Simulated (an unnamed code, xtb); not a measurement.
Relative energy of two structures of CH2BBrZn

Structure I is a singlet given by its coordinates and structure II is `C=[B][Zn][Br]`, a singlet. Both are isolated molecules in the gas phase, relaxed with r2SCAN-D4/def2-SVP.

I (Å):

```yaml
atoms:
  - { symbol: C, position_ang: [-1.0736, 0.3190, 2.3052] }
  - { symbol: B, position_ang: [-2.0942, -0.3210, 1.6547] }
  - { symbol: Br, position_ang: [-3.2986, -1.2943, 0.6401] }
  - { symbol: Zn, position_ang: [0.4823, -0.3664, 1.4175] }
  - { symbol: H, position_ang: [1.7484, -0.8863, 0.7379] }
  - { symbol: H, position_ang: [-0.9263, 1.0393, 3.1095] }
```

Close contacts (Å): C1–B2 1.37, C1–Zn4 1.92, B2–Br3 1.85, B2–Zn4 2.59, C1–H6 1.09, Zn4–H5 1.53.

II (Å):

```xyz
6

C     1.5930    0.4672    1.1451
B     2.1042    0.3155   -0.1439
Br    3.6505   -0.1425   -4.0427
Zn    2.8317    0.1000   -1.9782
H     1.7709   -0.2645    1.9433
H     0.9806    1.3280    1.4421
```

Q: Estimate E(II) − E(I) at the level CCSD(T)/def2-SVP + ΔMP2/def2-TZVPP.

A: Calculated at CCSD(T)/def2-SVP + ΔMP2/def2-TZVPP: E(II) − E(I) = −11.6 kcal/mol, so structure II lies lower.

The same difference at several levels:

```csv
level,geometry,E(II) − E(I) (kcal/mol),departure from the last row (kcal/mol),"job, with rough time for the two"
r2SCAN-D4/def2-SVP,r2SCAN-D4/def2-SVP,−13.2,−1.6,"optimisation, 47 s"
HF/def2-SVP,r2SCAN-D4/def2-SVP,−24.5,−12.9,part of the CCSD(T) run
MP2/def2-SVP,r2SCAN-D4/def2-SVP,−13.1,−1.5,part of the CCSD(T) run
CCSD(T)/def2-SVP,r2SCAN-D4/def2-SVP,−16.2,−4.7,single point
CCSD(T)/def2-SVP + ΔMP2/def2-TZVPP,r2SCAN-D4/def2-SVP,−11.6,,"single point, 39 s"
```

The levels shown agree on the order. The largest departure from CCSD(T)/def2-SVP + ΔMP2/def2-TZVPP is that of HF/def2-SVP, 12.9 kcal/mol. Levels run at GFN2-xTB geometries aren't shown. The last row adds to CCSD(T) the change of the MP2 difference between the two basis sets, here +4.7 kcal/mol, a large step that makes the value less sure.

With harmonic frequencies from r2SCAN-D4/def2-SVP (ideal gas, rigid rotor, one conformer each, 298.15 K, 1 atm): on the last row, ΔE + ΔZPE = −10.1 kcal/mol. A mode under 50 cm⁻¹ makes harmonic enthalpies and free energies unreliable, so none is given.

The correlated steps freeze 16 core orbitals; the filled d shell of Br is correlated; the last core shell of Zn is correlated, in a basis made for valence electrons. Codes used: unnamed code; the last row on 1 thread of Intel(R) Xeon(R) 6975P-C (Granite Rapids) on a shared host.

Run times: wall time, on one thread of Intel Xeon 6975P-C (Granite Rapids). The machines were shared, and the unnamed code was a development build.
